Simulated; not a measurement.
`FC1(S)OB1Cl`, relaxed with RKS PBE-D4/def2-SVP from a rough embedded geometry. The force threshold is 0.03 eV/Å; the program also tests the step.

The species carries charge 0 and has multiplicity 1.

Start:

```xyz
7

F    -1.075   -0.001   -1.284
C    -0.492   -0.142   -0.093
S    -0.145   -1.818    0.443
O    -0.998    0.615    0.932
B     0.362    1.018    0.511
Cl    1.539    2.373    0.032
H     0.807   -2.046   -0.542
```

```json
{"step": "1", "energy (eV)": "-29822.4307", "largest force (eV/Å)": "3.207", "largest move (Å)": "0.000"}
{"step": "2", "energy (eV)": "-29823.1615", "largest force (eV/Å)": "2.234", "largest move (Å)": "0.197"}
{"step": "3", "energy (eV)": "-29823.4430", "largest force (eV/Å)": "1.178", "largest move (Å)": "0.155"}
{"step": "4", "energy (eV)": "-29823.4807", "largest force (eV/Å)": "0.431", "largest move (Å)": "0.041"}
{"step": "5", "energy (eV)": "-29823.4851", "largest force (eV/Å)": "0.225", "largest move (Å)": "0.024"}
{"step": "6", "energy (eV)": "-29823.4879", "largest force (eV/Å)": "0.121", "largest move (Å)": "0.012"}
{"step": "7", "energy (eV)": "-29823.4890", "largest force (eV/Å)": "0.038", "largest move (Å)": "0.006"}
{"step": "8", "energy (eV)": "-29823.4892", "largest force (eV/Å)": "0.023", "largest move (Å)": "0.003"}
```

End:

```xyz
7

F    -1.239   -0.141   -1.239
C    -0.387   -0.157   -0.185
S    -0.092   -1.814    0.472
O    -0.832    0.784    0.894
B     0.320    1.114    0.268
Cl    1.488    2.380    0.335
H     0.743   -2.165   -0.546
```

It took 91 s on 4 threads of a server CPU on a shared host, with 0.21 GiB of host memory at the peak.
